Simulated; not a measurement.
The numbers below are computed, except where a source is named.
Pr10+, 49 electrons, occupied as [Kr] 4d10 5s2 5p1.

Level of theory: Dirac Kohn-Sham, LDA (Slater exchange, Perdew-Wang correlation), spin-unpolarised, spherical densities, point nucleus; open shells are shared between the two j in proportion to 2j + 1 (a radial shooting solver on a logarithmic mesh with Libxc functionals).

Energy parts (eV):
| part | energy |
|---|---|
| total | -250614.83 |
| kinetic | 269588.10 |
| electron-nucleus | -603412.10 |
| Hartree | 88755.14 |
| exchange-correlation | -5545.98 |

Orbitals (lengths in bohr, moments of r in powers of bohr):
1s1/2: occ. 2; eigenvalue (eV) -41908.23; <r^2> 0.0007906; <r^4> 1.650e-06; <r> 0.02411
2s1/2: occ. 2; eigenvalue (eV) -6883.797; <r^2> 0.01249; <r^4> 0.0002698; <r> 0.1027
2p1/2: occ. 2; eigenvalue (eV) -6517.724; <r^2> 0.009139; <r^4> 0.0001691; <r> 0.08609
2p3/2: occ. 4; eigenvalue (eV) -6036.141; <r^2> 0.01040; <r^4> 0.0002125; <r> 0.09240
3s1/2: occ. 2; eigenvalue (eV) -1620.521; <r^2> 0.08483; <r^4> 0.01090; <r> 0.2723
3p1/2: occ. 2; eigenvalue (eV) -1464.563; <r^2> 0.07972; <r^4> 0.01009; <r> 0.2619
3p3/2: occ. 4; eigenvalue (eV) -1369.168; <r^2> 0.08716; <r^4> 0.01198; <r> 0.2742
3d3/2: occ. 4; eigenvalue (eV) -1096.001; <r^2> 0.07097; <r^4> 0.009061; <r> 0.2453
3d5/2: occ. 6; eigenvalue (eV) -1075.435; <r^2> 0.07307; <r^4> 0.009559; <r> 0.2491
4s1/2: occ. 2; eigenvalue (eV) -453.6108; <r^2> 0.4268; <r^4> 0.2629; <r> 0.6152
4p1/2: occ. 2; eigenvalue (eV) -394.7116; <r^2> 0.4508; <r^4> 0.3004; <r> 0.6299
4p3/2: occ. 4; eigenvalue (eV) -373.2025; <r^2> 0.4884; <r^4> 0.3518; <r> 0.6560
4d3/2: occ. 4; eigenvalue (eV) -275.6352; <r^2> 0.5559; <r^4> 0.4852; <r> 0.6944
4d5/2: occ. 6; eigenvalue (eV) -271.7053; <r^2> 0.5694; <r^4> 0.5084; <r> 0.7029
5s1/2: occ. 2; eigenvalue (eV) -175.9090; <r^2> 1.855; <r^4> 4.729; <r> 1.291
5p1/2: occ. 0.333333; eigenvalue (eV) -155.6549; <r^2> 2.083; <r^4> 6.011; <r> 1.367
5p3/2: occ. 0.666667; eigenvalue (eV) -150.4640; <r^2> 2.217; <r^4> 6.788; <r> 1.410

The highest occupied level is 5p3/2 at -150.46 eV. Summed over all electrons, <r^2> = 16.72 bohr^2, which gives a Langevin (diamagnetic) susceptibility term of -13.2 x 10^-6 cm^3/mol. The density falls to 0.001 e/bohr^3 at r = 2.55 bohr.

Timing: the run behind this needed 0.15 s on one thread (processor not recorded).
